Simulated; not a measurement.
Problem. Name a neutral molecule of C, Cl, Si and H with HOMO–LUMO gap (B3LYP/def2-TZVPP) between 6.55 and 6.85 eV and HOMO energy (PBE/def2-TZVPP) between -6.85 and -6.55 eV (PBE0-D4/def2-TZVP geometry).

Solution. `[SiH3]C([SiH3])(Cl)Cl` (6.66 eV, -6.61 eV); `[SiH3]/C=C\CCl` (6.61 eV, -6.80 eV); `C=C=C([SiH3])CCl` (6.77 eV, -6.58 eV); `C#C[SiH]([SiH3])Cl` (6.62 eV, -6.85 eV). Other molecules can fit too; these were computed, each in one conformer that needn't be the lowest.

B3LYP here is the variant with VWN-RPA as its local correlation; programs differ in this.

Wall-clock time of a run on species here: PBE0-D4/def2-TZVP vibrational analysis, 3.3 min. It ran on 4 threads of Arm Neoverse V2. Shared host; development build.
